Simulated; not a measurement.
Values are calculated unless marked as measured or tabulated.
Species: Bk LXII. Configuration: [Kr]. Level of theory: scalar-relativistic Kohn-Sham, PBE, spin-polarised, spherical densities, finite nucleus; Fermi nuclear charge, rms radius 5.82 fm (estimated from 0.836 A^(1/3) + 0.57 fm) (a radial shooting solver on a logarithmic mesh with Libxc functionals).

Unscreened Slater integrals over Kohn-Sham orbitals (hartree). They are taken over the spin-up orbitals.

integral     value
F0(4p,4p)   3.1690
F2(4p,4p)   1.6373
F0(4p,4s)   3.2461
G1(4p,4s)   2.1590
F0(4p,3d)   4.0013
F2(4p,3d)   1.1840
G1(4p,3d)  0.38146
G3(4p,3d)  0.38969
F0(4p,3p)   3.9371
F2(4p,3p)   1.2587
G0(4p,3p)  0.34670
G2(4p,3p)  0.41393
F0(4s,4s)   3.3337
F0(4s,3d)   4.1503
G2(4s,3d)  0.41753
F0(4s,3p)   4.0806
G1(4s,3p)  0.42876
F0(3d,3d)   7.1569
F2(3d,3d)   3.6733
F4(3d,3d)   2.3699
F0(3d,3p)   6.7114
F2(3d,3p)   3.2262
G1(3d,3p)   3.5121
G3(3d,3p)   2.3295
F0(3p,3p)   6.4608
F2(3p,3p)   3.2146

The run behind this took 0.16 s of wall time on one thread (processor not recorded).
